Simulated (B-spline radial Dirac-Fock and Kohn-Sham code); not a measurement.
Radiative decay of the 1s hole in Md²⁺

System: the Md²⁺ ion, configuration 1s2 2s2 2p6 3s2 3p6 3d10 4s2 4p6 4d10 4f14 5s2 5p6 5d10 5f13 6s2 6p6, inside a Watson sphere of charge -2 and radius 3 Å (a model of the Madelung potential; inside it an electron's potential energy is raised by 9.6 eV).

Input file task.json (cfg lists n, l and occupation; rrms is the nuclear radius in fm):

```json
{"items": [{
  "Z": 101,
  "q": 2,
  "cfg": [[1, 0, 2], [2, 0, 2], [2, 1, 6], [3, 0, 2], [3, 1, 6], [3, 2, 10], [4, 0, 2], [4, 1, 6], [4, 2, 10], [4, 3, 14], [5, 0, 2], [5, 1, 6], [5, 2, 10], [5, 3, 13], [6, 0, 2], [6, 1, 6]],
  "A": 258,
  "rrms": 5.8921,
  "watson": [-2, 3.0],
  "do": ["binding", "quiet", "decay"],
  "holes": ["K", "L1", "L2", "L3", "M1", "M2", "M3", "M4", "M5", "N1", "N2", "N3", "N4", "N5", "N6", "N7"]
}]}
```

Command: `python xray_run.py task.json out`

Calculated with a radial atomic solver, using independent-particle radiative and Coulomb Auger rates from relativistic LDA hole-state orbitals, with Dirac-Fock energies.

```tsv
line	multipole	energy (eV)	width (meV)	share (%)
K-L1	M1	117124.7	312	0.237
Kα2	E1	118083.9	40200	30.5
Kα1	E1	124166.4	61300	46.6
K-M1	M1	138075.5	101	0.0767
Kβ3	E1	138513.0	7080	5.38
Kβ1	E1	139959.5	14300	10.9
Kβ5''	E2	140630.4	307	0.233
Kβ5'	E2	140903.1	330	0.251
K-N1	M1	143492.0	30.5	0.0232
Kβ2''	E1	143695.7	1810	1.38
Kβ2'	E1	144093.4	3880	2.95
K-N4	E2	144412.1	96.7	0.0735
K-N5	E2	144482.4	105	0.0795
K-O2	E1	145132.6	478	0.363
K-O3	E1	145234.4	1010	0.771
K-O4	E2	145361.3	22.7	0.0173
K-O5	E2	145376.6	24.3	0.0184
K-P2	E1	145483.6	81.1	0.0617
K-P3	E1	145500.2	150	0.114
```

The listed lines hold 100.0 % of the radiative rate. The radiative width is 132 eV in the length form and 135 eV in the velocity form; the two differ because the transition energies are not eigenvalue differences of the potential that gave the orbitals. Kα2/Kα1 is 0.656 and Kβ/Kα is 0.294.
